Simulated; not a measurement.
Q: These are the eigenvalues of the occupied orbitals of an atom or ion with whole-number occupations (hartree). All-electron calculation, scalar-relativistic Kohn-Sham, exchange-only LDA, spin-polarised, spherical densities, point nucleus. Program: a radial shooting solver on a logarithmic mesh with Libxc functionals.

| orbital | eigenvalue |
|---|---|
| 1s up | -5695.118 |
| 1s down | -5691.947 |
| 2s up | -1416.740 |
| 2s down | -1411.455 |
| 2p up | -1218.188 |

Which element is it, and in what charge state? The configuration may be excited. Open shells, if any, are filled with parallel spins first.

A: Z = 100, fermium, charge +93: Fm93+ in [He] 2s2 2p3. The list shows which subshells hold electrons but not how many an open one holds; the 1s level, -5695.1 hartree, gives Z - s = 106.7 by -(Z - s)^2/2, which with screening and relativity narrows Z to a few neighbours, and the depths of the outer levels then fix element, charge and occupations together.

Time and hardware: the calculation behind this needed 0.07 s of wall time on one thread (processor not recorded).
